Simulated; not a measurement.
All-electron atom: Mo XIII in [Ar] 3d(3/2: 4, 5/2: 5) 4s2 4p(1/2: 1, 3/2: 0) (not the ground configuration). Method: Dirac Kohn-Sham, BLYP, spin-unpolarised, spherical densities, finite nucleus; Fermi nuclear charge, rms radius 4.4091 fm; computed with a radial shooting solver on a logarithmic mesh with Libxc functionals.

Unscreened Slater integrals over Kohn-Sham orbitals (cm^-1). Large and small components are both included. Empty in this configuration: 4p3/2.

integral          value
F0(4p1/2,4p1/2)  197470
F0(4p1/2,4s1/2)  201050
G1(4p1/2,4s1/2)  137760
F0(4p1/2,3d5/2)  251220
G3(4p1/2,3d5/2)   22226
F0(4p1/2,3d3/2)  251520
G1(4p1/2,3d3/2)   22534
F0(4p1/2,4p3/2)  195820
G2(4p1/2,4p3/2)  103570
F0(4s1/2,4s1/2)  204930
F0(4s1/2,3d5/2)  258150
G2(4s1/2,3d5/2)   23815
F0(4s1/2,3d3/2)  258450
G2(4s1/2,3d3/2)   23641
F0(4s1/2,4p3/2)  199300
G1(4s1/2,4p3/2)  136080
F0(3d5/2,3d5/2)  496380
F2(3d5/2,3d5/2)  246590
F4(3d5/2,3d5/2)  157140
F0(3d5/2,3d3/2)  498330
F2(3d5/2,3d3/2)  247330
G2(3d5/2,3d3/2)  246360
G4(3d5/2,3d3/2)  156980
F0(3d5/2,4p3/2)  247750
F2(3d5/2,4p3/2)   65785
G1(3d5/2,4p3/2)   21979
G3(3d5/2,4p3/2)   21620
F0(3d3/2,3d3/2)  500310
F2(3d3/2,3d3/2)  248100
F0(3d3/2,4p3/2)  248040
F2(3d3/2,4p3/2)   65405
G1(3d3/2,4p3/2)   21890
G3(3d3/2,4p3/2)   21476
F0(4p3/2,4p3/2)  194240
F2(4p3/2,4p3/2)  102920

Timing: the run behind this took 0.1 s (wall time) on one thread (processor not recorded).
